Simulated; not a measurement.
`BOCCS` + `O[SiH](F)C[SiH3]` → `BC[SiH](O)F` + `[SiH3]OCCS`  (redistribution)

Isolated molecules relaxed with PBE0-D4/def2-TZVP; ΔE leaves out vibrations. CCSD(T)/CBS adds triple-zeta CCSD(T) − MP2 to the extrapolated MP2 energy (def2 sets, frozen cores). DFT in def2-TZVPP. B3LYP here is the variant with VWN-RPA as its local correlation; programs differ in this. One conformer a species, not always the lowest.

```json
{"species": "`BOCCS`", "B3LYP-D4 energy (Eh)": "-578.83838"}
{"species": "`O[SiH](F)C[SiH3]`", "B3LYP-D4 energy (Eh)": "-796.68064"}
{"species": "`BC[SiH](O)F`", "B3LYP-D4 energy (Eh)": "-531.39637"}
{"species": "`[SiH3]OCCS`", "B3LYP-D4 energy (Eh)": "-844.10453"}
```

(1) Work out ΔE.

Largest T1 diagnostic among the species: 0.013.

Answers

(1) ΔE = (-531.39637) + (-844.10453) − (-578.83838) − (-796.68064) = 0.01812 Eh = +0.49 eV. CCSD(T)/CBS gives +0.49 eV.

From PBE to PBE0 (25 % exact exchange), in def2-TZVPP and without D4, ΔE moves by −0.04 eV. In def2-TZVPP, CCSD(T) changes the Hartree–Fock value by +0.14 eV (the triples alone add +0.03 eV) and MP2 changes it by +0.11 eV.

Wall times of runs on species here (11 to 13 atoms): PBE0-D4/def2-TZVPP single point (4 runs), 2.7 to 5.5 s each; CCSD(T)/def2-TZVPP single point (4 runs), 2.5 to 5.9 min each. They ran on 4 threads of Arm Neoverse V1 or Arm Neoverse V2 (where recorded). Some hosts were shared with other jobs. The program was a development build.
